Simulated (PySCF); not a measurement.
**Magnetisability: C5H5BrO3**

Geometry:
| atom | x (Å) | y (Å) | z (Å) |
| --- | --- | --- | --- |
| C1 | -2.125 | 0.178 | 0.454 |
| C2 | -1.198 | -0.037 | -0.744 |
| C3 | 0.225 | -0.026 | -0.329 |
| O4 | 0.766 | 0.905 | 0.406 |
| O5 | 1.069 | -0.952 | -0.659 |
| C6 | 2.275 | -0.631 | -0.113 |
| Br7 | 3.719 | -1.753 | -0.431 |
| C8 | 2.182 | 0.570 | 0.605 |
| O9 | 2.904 | 1.269 | 1.252 |
| H10 | -3.156 | 0.220 | 0.116 |
| H11 | -1.880 | 1.113 | 0.952 |
| H12 | -2.027 | -0.634 | 1.169 |
| H13 | -1.398 | -0.991 | -1.234 |
| H14 | -1.358 | 0.768 | -1.468 |

Method used: GIAO B3LYP/pcSseg-1 magnetisability, rotational g tensor and spin-rotation constants, non-relativistic, gas phase (PySCF 2.14.0). Geometry: GFN2-xTB.

The bonding changed while the geometry was optimised; results refer to the coordinates, not to the name. The calculation is non-relativistic, which matters for the atoms heavier than Zn.

**Question.** How diamagnetic is it, and how anisotropic?

**Answer.** Isotropic -1462 × 10⁻³⁰ J/T², or -88.0 × 10⁻⁶ cm³/mol; principal values -1661, -1450, -1274 × 10⁻³⁰ J/T², anisotropy 336 × 10⁻³⁰ J/T² (root of half the summed squared differences of the principal values). The susceptibility is in cgs units.

**Question.** Split it along the inertial axes a, b, c into diamagnetic and paramagnetic parts about the centre of mass, with the quadrupole moment.

**Answer.** 
```csv
axis,χ (10⁻⁶ cm³/mol),diamagnetic (10⁻⁶ cm³/mol),paramagnetic (10⁻⁶ cm³/mol),summed x² of all electrons (Å²),quadrupole Θ (D Å)
a,-87.1,-577.6,490.5,445.8,+18.83
b,-77.4,-1988.6,1911.2,113.3,-18.00
c,-99.5,-2371.9,2272.4,22.9,-0.83
```
Anisotropies 2χaa − χbb − χcc = +2.7 and 2χbb − χaa − χcc = +31.8 × 10⁻⁶ cm³/mol. Θ is traceless in Buckingham's convention.

**Question.** And the rotational g tensor?

**Answer.** 
```csv
axis,rotational constant (GHz),g,nuclear part,electronic part
a,2.4792,-0.0407,0.5306,-0.5713
b,0.5973,-0.0065,0.5299,-0.5363
c,0.4948,-0.0026,0.5256,-0.5282
```
Asymmetric top; isotopes 79Br, 12C, 1H, 16O; no vibrational averaging.

Timing: the PySCF run behind this (14 atoms in its input) took 52 s (wall time) on one thread of Arm Neoverse V1, with a peak memory of 0.94 GiB. The host was shared with other jobs, which can slow a run.
